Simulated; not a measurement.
Stretching the Ga1–H2 bond in GaH3O2 (SMILES [OH][GaH][OH]) (multiplicity 1 held, fragments rigid). Energies count from the point at 1.547 Å.
Geometry at that point (charge 0, multiplicity 1):
| atom | x (Å) | y (Å) | z (Å) |
|---|---|---|---|
| Ga | -0.2440 | -0.1775 | -0.1512 |
| H | -1.3542 | -1.0163 | -0.8271 |
| O | 0.0204 | 1.5378 | -0.5766 |
| H | 0.7423 | 1.9403 | -0.0819 |
| O | 0.9023 | -0.7560 | 1.1056 |
| H | 0.7953 | -1.6758 | 1.3651 |

R- and RO- levels are restricted; in cc, def2 and unpolarised 6-31G sets they are followed outwards from rest. U- levels take the lowest unrestricted solution at each point, which mixes spins at long bonds. Active spaces are followed from a long bond inwards. Levels need not reach the same state.

Cores are frozen in the correlated methods. Filled d and f shells under p-block atoms count as core.

Programs: an electronic-structure code with Gaussian orbitals.

```json
[
 {"level": "U-PBE/cc-pVTZ", "energy at R = 4.950 Å (kJ/mol)": "333.5"},
 {"level": "U-B3LYP/cc-pVTZ", "energy at R = 4.950 Å (kJ/mol)": "346.5"},
 {"level": "R-SCS-MP2/cc-pVTZ", "energy at R = 4.950 Å (kJ/mol)": "(withheld)"},
 {"level": "U-SCS-MP2/cc-pVTZ", "energy at R = 4.950 Å (kJ/mol)": "349.6"},
 {"level": "R-CCSD/cc-pVTZ", "energy at R = 4.950 Å (kJ/mol)": "393.9"},
 {"level": "R-CCSD(T)/cc-pVTZ", "energy at R = 4.950 Å (kJ/mol)": "315.1"},
 {"level": "SC-NEVPT2 on CASSCF(2,2)/cc-pVTZ", "energy at R = 4.950 Å (kJ/mol)": "330.1"},
 {"level": "FIC-NEVPT4(SD) on CASSCF(2,2)/cc-pVTZ", "energy at R = 4.950 Å (kJ/mol)": "349.1"},
 {"level": "FIC-MRCISD+Q on CASSCF(2,2)/cc-pVTZ", "energy at R = 4.950 Å (kJ/mol)": "352.1"}
]
```

At this length R-CCSD ends too high (393.9 kJ/mol) and R-CCSD(T) too low (315.1 kJ/mol, against 352.1 from FIC-MRCISD+Q): both are failures of coupled cluster on a closed-shell reference, not the bond's true energy.

Task: Fill in the missing entries.

Result: 
- R-SCS-MP2/cc-pVTZ, energy at R = 4.950 Å (kJ/mol): 441.3

Doubts at one or more of the structures used: a spin-contaminated determinant (U-PBE/cc-pVTZ, U-B3LYP/cc-pVTZ, U-SCS-MP2/cc-pVTZ); a restricted determinant that unrestricted orbitals would lower (R-SCS-MP2/cc-pVTZ, R-CCSD/cc-pVTZ, R-CCSD(T)/cc-pVTZ); other coupled-cluster roots lie near (R-CCSD/cc-pVTZ, R-CCSD(T)/cc-pVTZ); T1 above 0.05 (R-CCSD/cc-pVTZ, R-CCSD(T)/cc-pVTZ).
